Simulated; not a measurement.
**Molecular dynamics of AlH₈N₂P**

input.yaml

```yaml
crystal:
  periodic: [false, false, false]
  atoms:
    - { symbol: Al, position_ang: [-0.3629, 0.2219, 0.3072] }
    - { symbol: H, position_ang: [0.0171, 0.6779, -1.6086] }
    - { symbol: "N", position_ang: [-0.0721, 1.7278, 1.2003] }
    - { symbol: "N", position_ang: [-1.8038, -0.8215, 0.3856] }
    - { symbol: H, position_ang: [0.9194, 0.3442, -1.7813] }
    - { symbol: P, position_ang: [1.8669, -0.7993, -0.7229] }
    - { symbol: H, position_ang: [0.8258, 2.1858, 1.279] }
    - { symbol: H, position_ang: [-0.7525, 2.271, 1.7118] }
    - { symbol: H, position_ang: [-1.9522, -1.721, -0.0543] }
    - { symbol: H, position_ang: [-2.6411, -0.581, 0.899] }
    - { symbol: H, position_ang: [2.8461, -1.6991, -0.3097] }
    - { symbol: H, position_ang: [1.1092, -1.8069, -1.3062] }
magnetization:
  spin_polarized: true
basis:
  gaussian: { orbitals: STO-3G }
hamiltonian:
  xc: pbe0
  dispersion: d4
md:
  timestep: 0.5
  n_steps: 144
  ensemble: nve
  temperature: 1000.0
  initial_velocities: maxwell_boltzmann
  seed: 139719
```

Launched with:

```bash
$ dft run input.yaml --threads 1 --pin off --max-ram 2048MiB --backend cpu --events-out ev --progress --plain --runs-dir out
```

It starts from a rough guess of a transition structure, not a stationary point.

Output, in part (step lines, the closing report, with atoms numbered from 0):

```
md step     0: t =     0.00 fs  T =  1000.0 K  F+E_penalty+E_count = -18759.84810067 eV  E_kin = 1.292600 eV  conserved = -18758.55550068 eV  (24 SCF iters)
[... lines left out ...]
Total energy: -18760.55437402 eV, -689.4376568846 hartree
Atom 0 at    -0.178875     0.035330     0.594965 Å, force     1.658663    -0.443422    -2.981482 eV/Å
Atom 1 at    -1.082195     3.827876    -6.711658 Å, force     4.535530    -3.905346    -1.176844 eV/Å
Atom 2 at    -0.185355     1.838146     1.196611 Å, force    -2.167370    -2.816222    -1.825167 eV/Å
Atom 3 at    -1.763561    -0.758216     0.316198 Å, force    -0.062794     2.783805     1.014643 eV/Å
Atom 4 at    -1.554691     4.234721    -6.589045 Å, force    -4.535483     3.905234     1.177019 eV/Å
Atom 5 at     1.843897    -0.970275    -0.671029 Å, force    -3.919950     1.163430     1.006247 eV/Å
Atom 6 at     0.708959     1.837009     1.640166 Å, force     3.499683     0.700798     1.103408 eV/Å
Atom 7 at    -0.718680     1.660778     2.072353 Å, force    -1.248664     0.413849     0.842858 eV/Å
Atom 8 at    -1.837831    -1.518483    -0.333369 Å, force     0.362602    -1.865767    -1.205512 eV/Å
Atom 9 at    -2.434057    -0.057549    -0.105494 Å, force     0.135748    -0.265010     0.689481 eV/Å
Atom 10 at     2.338666    -0.392514     0.431814 Å, force     2.003992     1.348440     1.401754 eV/Å
Atom 11 at     1.747210    -2.085978     0.143968 Å, force    -0.261958    -1.019789    -0.046407 eV/Å
Dipole moment:    -0.000132    -0.161793     0.286378 e Å
```

The steps, from the saved trajectory:

| time (fs) | T (K) | potential energy less start (eV) | conserved less start (meV/atom) |
| --- | --- | --- | --- |
| 0.0 | 1000 | 0.000 | 0.00 |
| 2.0 | 983 | 0.031 | 0.72 |
| 4.0 | 1140 | -0.177 | 0.34 |
| 6.0 | 1631 | -0.821 | -0.45 |
| 8.0 | 1792 | -1.015 | 0.69 |
| 10.0 | 2333 | -1.723 | 0.04 |
| 12.0 | 2298 | -1.662 | 1.31 |
| 14.0 | 2604 | -2.074 | 0.01 |
| 16.0 | 2466 | -1.884 | 0.89 |
| 18.0 | 2737 | -2.252 | -0.54 |
| 20.0 | 2526 | -1.980 | -0.59 |
| 22.0 | 2013 | -1.299 | 0.95 |
| 24.0 | 2199 | -1.557 | -0.60 |
| 26.0 | 1834 | -1.074 | 0.28 |
| 28.0 | 1559 | -0.715 | 0.66 |
| 30.0 | 1520 | -0.668 | 0.33 |
| 32.0 | 1492 | -0.618 | 1.52 |
| 34.0 | 2072 | -1.389 | -0.22 |
| 36.0 | 2045 | -1.341 | 0.78 |
| 38.0 | 2307 | -1.694 | -0.35 |
| 40.0 | 2332 | -1.726 | -0.41 |
| 42.0 | 2302 | -1.674 | 0.75 |
| 44.0 | 2660 | -2.154 | -0.69 |
| 46.0 | 2543 | -1.997 | -0.25 |
| 48.0 | 2269 | -1.632 | 0.73 |
| 50.0 | 2344 | -1.736 | 0.13 |
| 52.0 | 2257 | -1.613 | 0.98 |
| 54.0 | 2123 | -1.446 | 0.52 |
| 56.0 | 2078 | -1.389 | 0.31 |
| 58.0 | 1854 | -1.094 | 0.81 |
| 60.0 | 2126 | -1.462 | -0.56 |
| 62.0 | 1738 | -0.944 | 0.88 |
| 64.0 | 1874 | -1.139 | -0.78 |
| 66.0 | 1615 | -0.800 | -0.42 |
| 68.0 | 1296 | -0.371 | 1.02 |
| 70.0 | 1748 | -0.972 | -0.49 |
| 72.0 | 1554 | -0.706 | 0.81 |

All steps were run. The conserved energy stayed within 1.6 meV per atom of its start (net change 0.81 meV per atom), so the integration is sound. The system heated up, since it started high on the potential surface and ran downhill. A run of 0.072 ps of so small a system gives no equilibrium averages. The orbitals stay closed-shell, which can raise the energy where a bond breaks towards radicals; this wasn't checked here. Limits of this set-up: minimal basis.

The step under study would form Al1–P6, H2–H5 and break Al1–H2, H5–P6. These pairs go: Al1–P6 2.66 → 2.59 Å, H2–H5 0.98 → 0.64 Å, Al1–H2 2.01 → 8.28 Å, H5–P6 1.82 → 8.58 Å. In the last frame they stand as after the step (other bonds may differ from the relaxed reactants and products). It ends as AlH6N2P + H2. Pairs count as bonded within 1.25 times the sum of covalent radii (0.12 Å more for H–H).

Last frame:

```xyz
12
Properties=species:S:1:pos:R:3
Al -0.179 0.035 0.595
H -1.082 3.828 -6.712
N -0.185 1.838 1.197
N -1.764 -0.758 0.316
H -1.555 4.235 -6.589
P 1.844 -0.970 -0.671
H 0.709 1.837 1.640
H -0.719 1.661 2.072
H -1.838 -1.518 -0.333
H -2.434 -0.058 -0.105
H 2.339 -0.393 0.432
H 1.747 -2.086 0.144
```

Time of the run: 12 min on 1 CPU thread of a shared host.
